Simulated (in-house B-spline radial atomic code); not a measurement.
Inner levels of moscovium as electrons are removed. A shift is the extra binding of the orbital against the neutral atom ([Rn] 5f14 6d10 7s2 7p3). The density at the nucleus is averaged over the nuclear charge. Computed with a B-spline radial code for spherical atoms: Dirac-Hartree-Fock, average of the configuration, finite nuclei.

For ions that NIST doesn't list, the configuration is carried over from the isoelectronic series.

```
  ion           configuration  shift of 2s1/2 (eV)  shift of 5p3/2 (eV)  shift of 4p3/2 (eV)  radius of 2s1/2 (bohr)  radius of 5p3/2 (bohr)  radius of 4p3/2 (bohr)  Σ<r²> (bohr²)  change of density at nucleus (bohr⁻³)
   Mc  [Rn] 5f14 6d10 7s2 7p3                    0                    0                    0                0.038163                 0.52249                 0.25762         96.618                                      -
  Mc+  [Rn] 5f14 6d10 7s2 7p2               7.7957               7.7784               7.7799                0.038163                 0.52249                 0.25762         78.738                                   84.8
 Mc2+  [Rn] 5f14 6d10 7s2 7p1               16.798               16.738                16.75                0.038163                 0.52248                 0.25762         66.519                                  221.2
 Mc3+      [Rn] 5f14 6d10 7s2               26.721               26.587               26.621                0.038163                 0.52248                 0.25762         56.898                                  381.6
 Mc4+      [Rn] 5f14 6d10 7s1               39.548               39.362               39.443                0.038163                  0.5224                 0.25761         51.489                                -2763.5
 Mc5+       [Rn] 5f14 6d9 7s1               56.453               55.932               56.156                0.038163                 0.52236                 0.25761         47.862                                -2170.9
 Mc6+       [Rn] 5f14 6d7 7s2               77.875                76.61               77.127                0.038162                 0.52236                  0.2576         45.798                                   3062
 Mc7+       [Rn] 5f14 6d6 7s2               96.604                94.76               95.531                0.038162                  0.5223                 0.25759         42.764                                 4036.1
 Mc8+       [Rn] 5f14 6d5 7s2                116.1               113.57               114.64                0.038162                 0.52221                 0.25759         39.965                                 5052.1
 Mc9+       [Rn] 5f14 6d5 7s1               132.27               129.38               130.65                0.038162                 0.52207                 0.25758         36.267                                    666
Mc10+           [Rn] 5f14 6d5               148.97               145.66               147.16                0.038162                 0.52192                 0.25757         32.785                                -4111.5
Mc11+           [Rn] 5f14 6d4               170.36               166.11               168.02                0.038162                 0.52179                 0.25756         30.569                                -3520.5
Mc12+           [Rn] 5f14 6d3               192.43                187.1                189.5                0.038162                 0.52165                 0.25755          28.48                                -2880.9
Mc13+           [Rn] 5f14 6d2               215.16               208.63               211.58                0.038162                 0.52148                 0.25753         26.503                                -2193.4
```

Cost: 14 timed runs behind this took 1.4 to 3.2 s of wall time each (median 1.9 s), on one thread (processor not recorded).
